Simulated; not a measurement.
Input:

Input:
```yaml
crystal:
  periodic: [false, false, false]
  atoms:
    - {symbol: In, position_ang: [0.31311130, -0.00154110, 0.37595852]}
    - {symbol: Cl, position_ang: [1.11286356, 0.35742091, -1.84301345]}
    - {symbol: Cl, position_ang: [-2.01536082, -0.35297892, 0.75936830]}
basis:
  gaussian:
    orbitals: def2-TZVPD
hamiltonian:
  xc: {name: B3LYP}
total_charge: 1
```

Which total energy does the run end on?

-1110.40780 Eh (B3LYP/def2-TZVPD). The basis has 148 functions.
